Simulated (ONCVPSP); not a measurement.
# Pseudopotential generation for bismuth: ONCV, LDA (Perdew-Wang 92), scalar-relativistic.

Input for ONCVPSP 4.0.1:

```
# ATOM AND REFERENCE CONFIGURATION
# atsym  z   nc   nv     iexc    psfile
  Bi 83.00   12    3  -001012      upf
#
#   n    l    f
    1    0    2.00
    2    0    2.00
    2    1    6.00
    3    0    2.00
    3    1    6.00
    3    2   10.00
    4    0    2.00
    4    1    6.00
    4    2   10.00
    4    3   14.00
    5    0    2.00
    5    1    6.00
    5    2   10.00
    6    0    1.00
    6    1    4.00
#
# PSEUDOPOTENTIAL AND OPTIMIZATION
# lmax
    2
#
#   l,   rc,      ep,       ncon, nbas, qcut
    0    1.95    0.00    4    8    4.10
    1    1.95    0.00    3    6    5.10
    2    1.45    0.00    4    8   13.00
#
# LOCAL POTENTIAL
# lloc, lpopt,  rc(5),   dvloc0
    4    5    1.00    0.00
#
# VANDERBILT-KLEINMAN-BYLANDER PROJECTORs
# l, nproj, debl
    0    2    3.30
    1    2    1.00
    2    2    2.70
#
# MODEL CORE CHARGE
# icmod, fcfact, rcfact
    3    5.25    1.20
#
# LOG DERIVATIVE ANALYSIS
# epsh1, epsh2, depsh
   -3.00    5.00    0.02
#
# OUTPUT GRID
# rlmax, drl
    6.00    0.01
#
# TEST CONFIGURATIONS
# ncnf
    4
# nvcnf
#   n    l    f
    3
    5    2   10.00
    6    0    2.00
    6    1    3.00
#
    3
    5    2   10.00
    6    0    2.00
    6    1    2.00
#
    3
    5    2   10.00
    6    0    2.00
    6    1    1.00
#
    3
    5    2    9.00
    6    0    2.00
    6    1    3.00
#
```

Command:

```bash
oncvpsp.x < Bi.dat > Bi.out
```

Resulting log (shortened: citation, most of the input echo, consistency checks and plot data are left out):

```
ONCVPSP  (Optimized Norm-Conservinng Vanderbilt PSeudopotential)
scalar-relativistic version 4.0.1

#   n    l    f        energy (Ha)
    1    0    2.00    -3.3302178E+03
    2    0    2.00    -5.9844584E+02
    2    1    6.00    -5.1202009E+02
    3    0    2.00    -1.4449364E+02
    3    1    6.00    -1.1981185E+02
    3    2   10.00    -9.5012924E+01
    4    0    2.00    -3.3186477E+01
    4    1    6.00    -2.5099394E+01
    4    2   10.00    -1.5863186E+01
    4    3   14.00    -5.6854585E+00
    5    0    2.00    -5.8714175E+00
    5    1    6.00    -3.5898505E+00
    5    2   10.00    -1.0583768E+00
    6    0    1.00    -5.8046346E-01
    6    1    4.00    -1.9932261E-01

Reference configufation results
  iterations    22
  all-electron total energy (Ha)   -2.15189365D+04

Begin loop to  construct optimized pseudo wave functions
and semi-local pseudopoentials for all angular momenta

   Wellstate for l =  0  n =  8
     eigenvalue =   2.7195
     asymptotic potential =   3.2195
     half-point radius =  3.4638

Calculating optimized projector #   1

 for l=   0

    Fraction of norm inside rc  0.434884
    Optimizing pswf for qcut=   4.10 a_B^-1,  ecut=   8.41 Ha
    Residual kinetic energy error=  2.97D-04 Ha
 ERROR pspot:  first pseudo wave function has node,          program will stop
 ERROR pspot: try changing psp parameters for this l
```

The run stopped because the optimised pseudo-wave of the first projector has a node, so the radial equation cannot be inverted for a potential.

The run took about 0.31 s on one core of a shared server CPU.
